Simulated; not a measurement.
Cm IV, 93 electrons, occupied as [Rn] 5f7 (the NIST ground configuration).

All-electron calculation, scalar-relativistic Kohn-Sham, SCAN, spin-polarised, spherical densities, finite nucleus; open shells are filled with parallel spins first (spin-orbit coupling, left out, can overturn this in heavy ions); meta-GGA in the generalised Kohn-Sham scheme; Fermi nuclear charge, rms radius 5.8153 fm. Program: a radial shooting solver on a logarithmic mesh with Libxc functionals.

Energy parts (eV):
| part | energy |
|---|---|
| total | -849070.37 |
| kinetic | 1016093.69 |
| electron-nucleus | -2162818.38 |
| Hartree | 311557.25 |
| exchange-correlation | -13902.94 |

Orbitals (lengths in bohr, moments of r in powers of bohr; r(90%) holds 90 % of the orbital's charge):
| orbital | occ. | eigenvalue (eV) | r(90%) | <r^4> | <1/r> | <r> |
|---|---|---|---|---|---|---|
| 1s up | 1 | -128861.5 | 0.0238 | 1.558e-07 | 132.6 | 0.01280 |
| 1s down | 1 | -128861.5 | 0.0238 | 1.558e-07 | 132.6 | 0.01280 |
| 2s up | 1 | -24556.04 | 0.0841 | 0.00002085 | 31.32 | 0.05369 |
| 2s down | 1 | -24555.98 | 0.0841 | 0.00002085 | 31.32 | 0.05369 |
| 2p up | 3 | -20094.02 | 0.0829 | 0.00001986 | 25.52 | 0.05064 |
| 2p down | 3 | -20093.96 | 0.0829 | 0.00001986 | 25.52 | 0.05064 |
| 3s up | 1 | -6322.661 | 0.204 | 0.0007326 | 11.50 | 0.1386 |
| 3s down | 1 | -6321.905 | 0.204 | 0.0007324 | 11.50 | 0.1386 |
| 3p up | 3 | -5092.002 | 0.215 | 0.0009045 | 9.885 | 0.1438 |
| 3p down | 3 | -5091.135 | 0.215 | 0.0009043 | 9.886 | 0.1438 |
| 3d up | 5 | -4088.299 | 0.203 | 0.0007047 | 9.114 | 0.1312 |
| 3d down | 5 | -4087.523 | 0.203 | 0.0007045 | 9.114 | 0.1312 |
| 4s up | 1 | -1680.196 | 0.427 | 0.01445 | 5.028 | 0.2987 |
| 4s down | 1 | -1679.566 | 0.427 | 0.01446 | 5.027 | 0.2988 |
| 4p up | 3 | -1277.494 | 0.466 | 0.02048 | 4.381 | 0.3234 |
| 4p down | 3 | -1276.929 | 0.466 | 0.02047 | 4.381 | 0.3234 |
| 4d up | 5 | -893.9346 | 0.495 | 0.02550 | 3.954 | 0.3350 |
| 4d down | 5 | -893.2408 | 0.494 | 0.02545 | 3.954 | 0.3349 |
| 4f up | 7 | -497.8363 | 0.505 | 0.02751 | 3.612 | 0.3277 |
| 4f down | 7 | -496.7345 | 0.504 | 0.02738 | 3.612 | 0.3275 |
| 5s up | 1 | -402.9003 | 0.866 | 0.2484 | 2.289 | 0.6149 |
| 5s down | 1 | -400.1323 | 0.864 | 0.2472 | 2.296 | 0.6137 |
| 5p up | 3 | -276.5191 | 0.982 | 0.4098 | 1.968 | 0.6926 |
| 5p down | 3 | -272.9383 | 0.982 | 0.4100 | 1.975 | 0.6914 |
| 5d up | 5 | -148.2814 | 1.17 | 0.8032 | 1.651 | 0.8035 |
| 5d down | 5 | -143.8723 | 1.17 | 0.8171 | 1.655 | 0.8037 |
| 5f up | 7 | -32.2862 | 1.88 | 5.615 | 1.112 | 1.186 |
| 6s up | 1 | -80.8749 | 1.91 | 5.806 | 0.9823 | 1.344 |
| 6s down | 1 | -78.8214 | 1.94 | 6.178 | 0.9685 | 1.362 |
| 6p up | 3 | -50.7887 | 2.36 | 13.51 | 0.7781 | 1.650 |
| 6p down | 3 | -48.8093 | 2.39 | 14.15 | 0.7717 | 1.666 |

The highest occupied level is 5f up at -32.286 eV. The density falls to 0.001 e/bohr^3 at r = 3.42 bohr.

Empty levels of this run are not shown, since the potential may be unsettled where no density lies.

The calculation behind this took 0.38 s (wall time) on one thread (processor not recorded).
